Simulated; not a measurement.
Be3+, configuration 1s1.

Method: non-relativistic Kohn-Sham, LDA (Slater exchange, Perdew-Wang correlation), spin-polarised, spherical densities, point nucleus; open shells are filled with parallel spins first; computed with a radial shooting solver on a logarithmic mesh with Libxc functionals.

Energy parts (eV):
part                    energy
total                 -213.915
kinetic                213.233
electron-nucleus      -430.888
Hartree                 33.568
exchange-correlation   -29.828

Orbitals (lengths in bohr, moments of r in powers of bohr; r(max) is where P^2 peaks):
[
 {"orbital": "1s up", "occ.": "1", "eigenvalue (eV)": "-190.0626", "<r^4>": "0.09519", "r(max)": "0.2515"}
]

The highest occupied level is 1s up at -190.06 eV. Spin moment in Bohr magnetons: 1. Virial ratio -V/T = 2.00320. The density falls to 0.001 e/bohr^3 at r = 1.26 bohr. For comparison, the ionisation energy in NIST's Atomic Spectra Database is 217.72 eV (theoretical). In exact Kohn-Sham theory the highest level is minus the ionisation energy, but local and semilocal functionals leave it too shallow, through self-interaction and a potential that decays too fast; potentials with the right tail come closer. The electron density at the nucleus is 20.03 e/bohr^3. The spin density at the nucleus is 20.03 e/bohr^3 (1s 20.03), a Fermi contact field of 1.05e+03 T.

Run on one thread of a shared host, so times are rough (Arm Neoverse V2): 0.02 s of CPU time, 0.02 s wall, 12 iterations on 2476 mesh points.
